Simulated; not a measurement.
The darmstadtium ion Ds8+, 102 electrons, occupied as [Hg] 5f14 6p5 6d3 (not the ground configuration). Method: scalar-relativistic Kohn-Sham, LDA (Slater exchange, Perdew-Wang correlation), spin-polarised, spherical densities, finite nucleus; open shells are filled with parallel spins first (spin-orbit coupling, left out, can overturn this in heavy ions); Fermi nuclear charge, rms radius 6.05 fm (estimated from 0.836 A^(1/3) + 0.57 fm); computed with a radial shooting solver on a logarithmic mesh with Libxc functionals.

Normalised radial functions P(r) = r R(r), r in bohr:

```
   r/bohr * 5f down, o 6p up (the largest magnitude, 1.28, reaches the edge; | marks zero, & curves that meet)
0.0009499                             &
 0.001267                             &
 0.001703                             &
 0.002272                             &
 0.003055                             *o
 0.004107                             *o
 0.005477                             *o
 0.007364                             * o
 0.009822                             *  o
  0.01321                             *   o
  0.01775                             *    o
  0.02368                             *    o
  0.03184                             |*  o
  0.04246                             |&
  0.05709                          o  |  *
  0.07676                       o     |     *
   0.1024                       o     |         *
   0.1376                             |o            *
   0.1836                             |       o      *
   0.2468                             |      o  *
   0.3318                        o*   |
   0.4426          *     o            |
    0.595  *                      o   |
   0.7936    *                        |             o
    1.067             *               |                       o
    1.435                      *      |                 o
    1.913                           * |       o
    2.572                             * o
    3.431                             &
    4.613                             &
```

5f down: eigenvalue -169.08 eV, 1 radial node at r = 0.310 bohr, <r> = 0.738 bohr, 90 % of the charge inside 1.11 bohr. 6p up: eigenvalue -163.09 eV, 4 radial nodes at r = 0.0465, 0.132, 0.295, 0.634 bohr, <r> = 1.17 bohr, 90 % of the charge inside 1.65 bohr.

Time and hardware: the calculation behind this took 0.46 s of wall time on one thread (processor not recorded).
